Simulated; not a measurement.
Rn XXX, 57 electrons, occupied as [Kr] 4d10 4f11. All-electron calculation, Dirac Kohn-Sham, PBE, spin-unpolarised, spherical densities, finite nucleus; open shells fill j = l - 1/2 first; Fermi nuclear charge, rms radius 5.6915 fm. Program: a radial shooting solver on a logarithmic mesh with Libxc functionals.

Normalised radial functions P(r) = r R(r) (large component), r in bohr:

r,4p3/2,4d3/2,4d5/2
0.001875,0.0156,0.0004,0.0001
0.002775,0.0316,0.0011,0.0005
0.004107,0.0627,0.0027,0.0014
0.006078,0.1209,0.0069,0.0042
0.008923,0.2206,0.0174,0.0119
0.01321,0.3816,0.0443,0.0334
0.01954,0.5948,0.1089,0.0885
0.02892,0.7791,0.2504,0.2159
0.04246,0.7311,0.5083,0.4592
0.06284,0.1940,0.8759,0.8255
0.093,-0.7328,1.1120,1.0972
0.1376,-1.1052,0.7089,0.7687
0.2021,0.0204,-0.5215,-0.4117
0.2991,1.6535,-1.7107,-1.6494
0.4426,1.6656,-1.5834,-1.6138
0.655,0.5888,-0.6204,-0.6640
0.9616,0.0670,-0.0891,-0.1007
1.423,0.0014,-0.0027,-0.0033
2.106,0.0000,0.0000,0.0000

4p3/2: eigenvalue -1582.4 eV, 2 radial nodes at r = 0.0686, 0.201 bohr, <r> = 0.381 bohr, 90 % of the charge inside 0.548 bohr. 4d3/2: eigenvalue -1363.0 eV, 1 radial node at r = 0.175 bohr, <r> = 0.377 bohr, 90 % of the charge inside 0.555 bohr. 4d5/2: eigenvalue -1331.0 eV, 1 radial node at r = 0.181 bohr, <r> = 0.386 bohr, 90 % of the charge inside 0.568 bohr.

Time and hardware: the calculation behind this took 0.12 s of wall time on one thread (processor not recorded).
